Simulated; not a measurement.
Species: C8H6O, SMILES `c1ccc2occc2c1` (charge 0, multiplicity 1).

### Question
Give a relaxed geometry from PBE0-D3(BJ)/def2-SVP.

### Answer
the end point of this relaxation (outside a Z-matrix the atoms follow the SMILES, hydrogens last).
Cartesian coordinates (Å) in one orientation:
```xyz
15

C     -1.946    -0.618     0.046
C     -1.958     0.787    -0.011
C     -0.775     1.518    -0.054
C      0.407     0.789    -0.037
O      1.663     1.296    -0.071
C      2.511     0.237    -0.037
C      1.853    -0.949     0.019
C      0.452    -0.617     0.020
C     -0.754    -1.332     0.063
H     -2.895    -1.157     0.078
H     -2.914     1.314    -0.022
H     -0.764     2.608    -0.098
H      3.570     0.485    -0.058
H      2.305    -1.937     0.054
H     -0.755    -2.423     0.107
```
